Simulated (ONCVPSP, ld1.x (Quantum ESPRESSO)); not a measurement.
**Hardness and transferability of assorted potentials**

Generated with ld1.x 7.5 (TM, RRKJ, ultrasoft, PAW), atompaw 4.2 or ONCVPSP 4.0.1. The cutoff is in Ry: for ld1.x and atompaw files where the sum of valence levels is converged to 10 mRy in a Bessel basis, for ONCV files where the hardest occupied wave has 1 mHa per electron of residual kinetic energy. The error is the largest all-electron minus pseudo excitation energy over each file’s own test configurations (ionisations up to +4, promotions, holes and added fractions of an electron), all of which were solved. The labels leave out finer settings (local radius, basis sizes, second energies), which also bear on the numbers. Spin-polarised tests are not counted. The rows are a selection from randomly drawn settings: files with unsolved tests, undetermined cutoffs or missed reference levels are left out.

A true bound ghost makes a file unfit for plane-wave use even where its test errors are small: the radial tests pick states by their node count and pass the ghost by.

| element | potential | cutoff (Ry) | largest error (meV) | bound ghosts |
| --- | --- | --- | --- | --- |
| N | ONCV, PBE, scalar-relativistic, rc 0.85/1.40/1.30 (spd), local s, core correction no, reference 2s2 2p3, qcut 8.4/11.6/7.3, projectors 0/2/2 | 70 | +408 | none |
| Co | ONCV, PBEsol, scalar-relativistic, rc 1.45/0.90/0.90/1.20 (spdf), local smoothed, core correction no, reference 3s2 3p6 3d7 4s1, qcut 10.6/9.1/16.6/9.6, projectors 2/3/1/2 | 208 | +10 | none |
| Kr | ONCV, LDA (Perdew-Wang 92), scalar-relativistic, rc 1.40/1.65/1.35 (spd), local smoothed, core correction no, reference 4s2 4p5, qcut 4.3/5.9/7.8, projectors 2/1/2 | 95 | +47 | d |
| Cd | ONCV, PBE, scalar-relativistic, rc 1.65/1.50/1.10/1.55 (spdf), local smoothed, core correction yes, reference 4s2 4p6 4d10 5s1.5 5p0.5, qcut 9.3/9.8/7.9/7.1, projectors 2/2/2/2 | 92 | -6.8 | none |
| Te | TM, PBEsol, scalar-relativistic, rc 1.55/2.15/1.25 (spd), local s, core correction no, reference 4d10 5s2 5p2.5 | 110 | -469 | none |
| Re | ONCV, PBE, fully relativistic, rc 2.00/2.35/2.30/0.95 (spdf), local smoothed, core correction yes, reference 4f14 5d5 6s2, qcut 2.8/3.1/7/18.5, projectors 2/2/2/2 | 291 | -1007 | s, p3/2, p1/2 |
| No | TM, PBE, fully relativistic, rc 1.60/2.35/3.00/1.05 (spdf), local d, core correction yes, reference 5f13 6s2 6p6 6d0 7s0 7p0 | 230 | +2141 | none |

**Question.** Fill in the row for Am: ONCV, PBE, non-relativistic, rc 3.05/2.60/3.30/1.05 (spdf), local smoothed, core correction yes, reference 5f7 6s2 6p6 6d1 7s1, qcut 3.5/4.2/4.8/13.3, projectors 2/3/3/2.

**Answer.** cutoff 147 Ry, largest error -4.1 meV, bound ghosts: s, p, d.

Run times: 8 timed runs behind this took 2.6 to 11 s of wall time each (median 6.8 s), on one thread (processor not recorded).
